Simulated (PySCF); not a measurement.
Isomers of CH8ClO2Si3 (doublet state), one GFN2-xTB conformer each. Single-point energies are computed at B3LYP/pcH-1 (PySCF, gas phase, no added dispersion term), electronic only. GFN2-xTB treats the open shell by occupation alone, and not every SCF solution was tested for stability.

Task: Rank them by B3LYP/pcH-1 energy, lowest first (kcal/mol).
A. `[SiH3:1][O:2][SiH:3][O:4][CH2:5][SiH2:6][Cl:7]` (doublet state) with Si1–O2–Si3–O4 179°, O2–Si3–O4–C5 -50°, Si3–O4–C5–Si6 44°, O4–C5–Si6–Cl7 170°
B. `[SiH3:1][O:2][CH2:3][SiH2:4][O:5][SiH:6][Cl:7]` (doublet state) with Si1–O2–C3–Si4 -64°, O2–C3–Si4–O5 -175°, C3–Si4–O5–Si6 157°, Si4–O5–Si6–Cl7 -48°
C. `[SiH3:1][O:2][CH:3][SiH2:4][O:5][SiH2:6][Cl:7]` (doublet state) with Si1–O2–C3–Si4 4°, O2–C3–Si4–O5 179°, C3–Si4–O5–Si6 50°, Si4–O5–Si6–Cl7 -25°
D. `[SiH3:1][CH2:2][O:3][SiH:4][O:5][SiH2:6][Cl:7]` (doublet state) with Si1–C2–O3–Si4 -119°, C2–O3–Si4–O5 166°, O3–Si4–O5–Si6 -43°, Si4–O5–Si6–Cl7 -77°
E. `[SiH3:1][O:2][SiH2:3][O:4][CH2:5][SiH:6][Cl:7]` (doublet state) with Si1–O2–Si3–O4 28°, O2–Si3–O4–C5 179°, Si3–O4–C5–Si6 -92°, O4–C5–Si6–Cl7 -62°
F. `[SiH3:1][O:2][CH2:3][SiH:4][O:5][SiH2:6][Cl:7]` (doublet state) with Si1–O2–C3–Si4 -171°, O2–C3–Si4–O5 44°, C3–Si4–O5–Si6 -1°, Si4–O5–Si6–Cl7 50°
G. `[SiH3:1][CH:2][O:3][SiH2:4][O:5][SiH2:6][Cl:7]` (doublet state) with Si1–C2–O3–Si4 -10°, C2–O3–Si4–O5 48°, O3–Si4–O5–Si6 -167°, Si4–O5–Si6–Cl7 -17°
H. `[CH3:1][Si:2]([O:3][SiH3:4])[O:5][SiH2:6][Cl:7]` (doublet state) with C1–Si2–O3–Si4 87°, C1–Si2–O5–Si6 -86°, Si2–O5–Si6–Cl7 34°
I. `[SiH2:1][O:2][SiH2:3][O:4][CH2:5][SiH2:6][Cl:7]` (doublet state) with H–Si1–O2–Si3 -104° and 21°, Si1–O2–Si3–O4 -71°, O2–Si3–O4–C5 43°, Si3–O4–C5–Si6 -155°, O4–C5–Si6–Cl7 178°
J. `[SiH2:1][O:2][CH2:3][SiH2:4][O:5][SiH2:6][Cl:7]` (doublet state) with H–Si1–O2–C3 63° and -65°, Si1–O2–C3–Si4 167°, O2–C3–Si4–O5 -50°, C3–Si4–O5–Si6 15°, Si4–O5–Si6–Cl7 -63°

Result: H (0.0), G (48.4), I (49.7), D (49.7), E (51.0), F (53.4), A (53.4), J (53.8), B (54.9), C (55.4).

Neighbours under 5.0 kcal/mol apart ([SiH3][CH]O[SiH2]O[SiH2]Cl and [SiH2]O[SiH2]OC[SiH2]Cl; [SiH2]O[SiH2]OC[SiH2]Cl and [SiH3]CO[SiH]O[SiH2]Cl; [SiH3]CO[SiH]O[SiH2]Cl and [SiH3]O[SiH2]OC[SiH]Cl; [SiH3]O[SiH2]OC[SiH]Cl and [SiH3]OC[SiH]O[SiH2]Cl; others) can change places with a better method, another conformer or zero-point energy. GFN2-xTB itself gives, in the same order: 0.0, 34.4, 39.5, 41.1, 35.6, 37.4, 40.2, 38.0, 38.6, 33.0. Both levels put the same isomer lowest; measured from each level's own lowest isomer, the values differ by up to 22.4 kcal/mol ([SiH3]O[CH][SiH2]O[SiH2]Cl: 33.0 against 55.4).

Run times: 10 timed runs behind this (inputs of 15 atoms) took 95 s to 4.3 min of wall time each (median 2.2 min), on one thread of various Arm Neoverse and Intel Xeon processors. The hosts were shared with other jobs.
